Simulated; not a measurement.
Harmonic frequencies (cm⁻¹) at PBE0-D4/def2-TZVP from the program: 49, 70, 95, 166, 224, 259, 273, 411, 415, 500, 598, 684, 722, 764, 828, 868, 880, 903, 925, 947, 1077, 1193, 1238, 1374, 1480, 2180, 2201, 2212, 2225, 2989, 3027, 3850, 3922.

Each molecule was computed in one conformer, which needn't be the lowest.

**Question.** Which molecule is it?
A. `CO[SiH](O)[SiH3]`
B. `CO[SiH2]O[SiH3]`
C. `OC[SiH2][SiH2]O`
D. `C[SiH2][GaH][Cl]`

**Answer.** C.

Wall times of runs on species here: PBE0-D4/def2-TZVP vibrational analysis (4 runs), 3.3 to 4.2 min each. They ran on 2 to 4 threads of Arm Neoverse V1 or Intel Xeon Platinum 8375C (where recorded). Some shared hosts; development build.
